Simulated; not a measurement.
Reactions of CCl2FNOSi, SMILES `O=C=N[Si](F)(Cl)Cl`.

Calculated with an electronic-structure code (gas phase, PBE0-D4/def2-TZVP geometries, no zero-point term in ΔE). CBS: MP2 limit from def2 TZ/QZ plus the TZ coupled-cluster correction, frozen cores. This one scheme is used for every species. DFT in def2-TZVPP. def2 core potentials past Kr. For Sn outer-core shells are correlated without core-valence functions, which leaves a few kJ/mol of doubt a bond. Each species was taken in one conformer, which may not be the lowest.

```csv
reaction,CCSD(T)/CBS(def2) (kJ/mol)
`O=C=N[Si](F)(Cl)Cl` + CH₃SH → `CS[Si](F)(Cl)Cl` + `N=C=O`,33
`O=C=N[Si](F)(Cl)Cl` + boron trichloride → `F[Si](Cl)(Cl)Cl` + `O=C=NB(Cl)Cl`,-16
`O=C=N[Si](F)(Cl)Cl` + `CC(=O)O[SiH3]` → `CC(=O)O[Si](F)(Cl)Cl` + `O=C=N[SiH3]`,?
`O=C=N[Si](F)(Cl)Cl` + `N[SiH2]F` → `F[SiH2]N[Si](F)(Cl)Cl` + `N=C=O`,?
`O=C=N[Si](F)(Cl)Cl` + NH₃ → `N[Si](F)(Cl)Cl` + `N=C=O`,25
`O=C=N[Si](F)(Cl)Cl` + `CO[SiH](C)F` → `CO[Si](F)(Cl)Cl` + `C[SiH](F)N=C=O`,-9
`O=C=N[Si](F)(Cl)Cl` + `[F][SnH3]` → `F[SiH](Cl)Cl` + `O=C=[N][SnH2][F]`,39
```

Task: Fill in the missing values. (Best estimate.)

Result: Computed: `O=C=N[Si](F)(Cl)Cl` + `CC(=O)O[SiH3]` → `CC(=O)O[Si](F)(Cl)Cl` + `O=C=N[SiH3]`: +3.2 kJ/mol; `O=C=N[Si](F)(Cl)Cl` + `N[SiH2]F` → `F[SiH2]N[Si](F)(Cl)Cl` + `N=C=O`: +22.8 kJ/mol.

Largest T1 diagnostic: 0.018, for `N=C=O`.

Wall-clock times of runs on species here: PBE0-D4/def2-TZVP vibrational analysis (20 runs), 7.5 s to 2.9 min each. They ran on 2 to 4 threads of various AMD EPYC, Arm Neoverse and Intel Xeon processors (where recorded), plus one NVIDIA H100 GPU for 2 of the runs. Some shared hosts and GPUs; development build.
